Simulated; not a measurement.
Computed order of ionisation of francium. At each step one electron was removed from each of the four highest sub-shells of the ion before, moves of one valence electron (up to charge 6) and the configuration listed by NIST were tried, and the lowest configuration was kept. Calculated with a radial shooting solver on a logarithmic mesh with Libxc functionals: non-relativistic Kohn-Sham, PBE, spin-polarised, spherical densities, point nucleus. Open shells are filled with parallel spins first.

species  lowest configuration found  NIST configuration  margin to the next tried (eV)  IE (eV)  NIST IE (eV)       kind
Fr                         [Rn] 7s1                same                          1.170    3.681         4.073       exp.
Fr+                            [Rn]                same                         12.607   21.689            22  semi-emp.
Fr2+                       [Hg] 6p5                same                         10.684   30.703            34  semi-emp.
Fr3+                       [Hg] 6p4                same                         11.170   40.070            39     theory
Fr4+                       [Hg] 6p3                same                         11.679   52.757            50     theory
Fr5+                       [Hg] 6p2                same                          9.230   63.287            67     theory
Fr6+                       [Hg] 6p1                same                         10.456   73.985            80     theory
Fr7+                           [Hg]                same                         11.918   98.442           106     theory
Fr8+             [Xe] 4f14 5d10 6s1                same                         54.453   111.89           120     theory
Fr9+                 [Xe] 4f14 5d10                same                         56.230   184.17           179     theory
Fr10+                 [Xe] 4f14 5d9                same                         73.457   205.67           200     theory
Fr11+                 [Xe] 4f14 5d8                same                         74.389   227.60           222     theory
Fr12+                 [Xe] 4f14 5d7                same                         75.318   249.92           245     theory
Fr13+                 [Xe] 4f14 5d6                same                         76.245   272.56           269     theory

Reference values: NIST Atomic Spectra Database (exp. = measured, semi-emp. = semi-empirical, theory = theoretical value adopted there). Relativity is left out here, which matters for elements this heavy. Open shells are spherical and high-spin; term and fine-structure splittings are not resolved.

Timing: 15 timed runs behind this needed 0.17 to 4 s of wall time each (median 0.2 s), on one thread (processor not recorded).
